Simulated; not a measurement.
Ideal-gas functions of ClFGeH$_{4}$OSi (`F[SiH2][O][GeH2][Cl]`) at 298.15 K and 1 bar, from a frequency run at PBE0-D4/def2-TZVP.

Molar mass 175.18 g/mol, point group C1 (symmetry number 1), electronic degeneracy 1, moments of inertia 157.907, 444.614, 529.494 u Å². Harmonic wavenumbers (cm⁻¹, unscaled): 22, 46, 76, 213, 334, 428, 520, 553, 657, 706, 740, 783, 855, 871, 946, 979, 1060, 2196, 2211, 2260, 2269.

Use S(trans) = R[1.5 ln M + 2.5 ln T − 1.1517]; rotational temperatures θ = 24.2544 K / I; S(rot) = R[ln(√π/σ · √(T³/θAθBθC)) + 1.5]; for each mode x = 1.438777 ν̃/T, S = R[x/(eˣ − 1) − ln(1 − e⁻ˣ)] and H = RT x/(eˣ − 1); 1 cm⁻¹ = 0.0119627 kJ/mol; R = 8.31446 J/(mol·K).

Question: By hand: the entropy, in J/(mol·K).

Answer: Translation 173.3. Rotation: θ = 0.1536, 0.0546, 0.0458 K, giving 121.0. Vibration, mode by mode: 26.97, 20.85, 16.70, 8.44, 5.19, 3.62, 2.55, 2.25, 1.51, 1.25, 1.10, 0.93, 0.70, 0.66, 0.49, 0.43, 0.31, 0.00, 0.00, 0.00, 0.00, in all 93.9. Electronic 0.0. Sum 388.2 J/(mol·K).

Question: By hand: H − E and G − E in kJ/mol, counted from the electronic energy.

Answer: Zero-point energy ½ × 18725 × 0.0119627 = 112.0; thermal vibration 12.6; translation, rotation and pV give 4 RT = 9.9. H − E = 134.5 kJ/mol, and G − E = 134.5 − 298.15 × 388.2/1000 = 18.8 kJ/mol.

Vibration gives 24 % of the entropy, 64.5 J/(mol·K) of it from the modes under 150 cm⁻¹: soft modes count most, and the harmonic formula is weakest for them. The sum counts one conformer and one mirror image; others add a mixing term.

Wall-clock times of runs on this molecule (9 atoms): PBE0-D4/def2-TZVP relaxation, 41 s; PBE0-D4/def2-TZVP vibrational analysis, 2.7 min. They ran on 4 threads of Intel Xeon Platinum 8488C (where recorded). Some hosts were shared, so the times are rough. The program was a development build.
